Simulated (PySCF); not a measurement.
At⁺: excitation energy

At⁺ [Xe] 4f14 5d10 6s2 6p4 (3P) → At⁺ [Xe] 4f14 5d10 6s2 6p3 7s1 (5S), as a difference of total energies. All numbers are calculated (PySCF 2.14, scalar relativity through the core potential, in aug-cc-pVQZ-PP with ECP60MDF (7s7p5d3f2g, 92 functions)). Correlated levels: valence: 5s2 5p6 5d10 frozen. The calculations carry no spin-orbit coupling.

```json
{"method": "UHF", "excitation energy (eV)": "7.955"}
{"method": "LDA", "excitation energy (eV)": "8.547"}
{"method": "PBE", "excitation energy (eV)": "8.361"}
{"method": "PBE0", "excitation energy (eV)": "8.483"}
{"method": "r2SCAN", "excitation energy (eV)": "8.690"}
{"method": "B3LYP", "excitation energy (eV)": "8.663"}
{"method": "TPSS", "excitation energy (eV)": "8.590"}
{"method": "BP86", "excitation energy (eV)": "8.497"}
{"method": "r2SCANh", "excitation energy (eV)": "8.689"}
{"method": "MP2 (valence)", "excitation energy (eV)": "8.300"}
{"method": "SCS-MP2 (valence)", "excitation energy (eV)": "8.540"}
```

How much does correlation contribute at MP2 (valence)?

8.300 − (7.955) = 0.345 eV, measured against UHF.

Spin-orbit coupling is strong in these open shells (close to jj coupling). The scalar numbers leave it out and a first-order estimate fails, so it can dominate the gap to the real levels.

The promoted electron is Rydberg-like, and one or two diffuse shells describe it only roughly, which tends to raise the upper state.
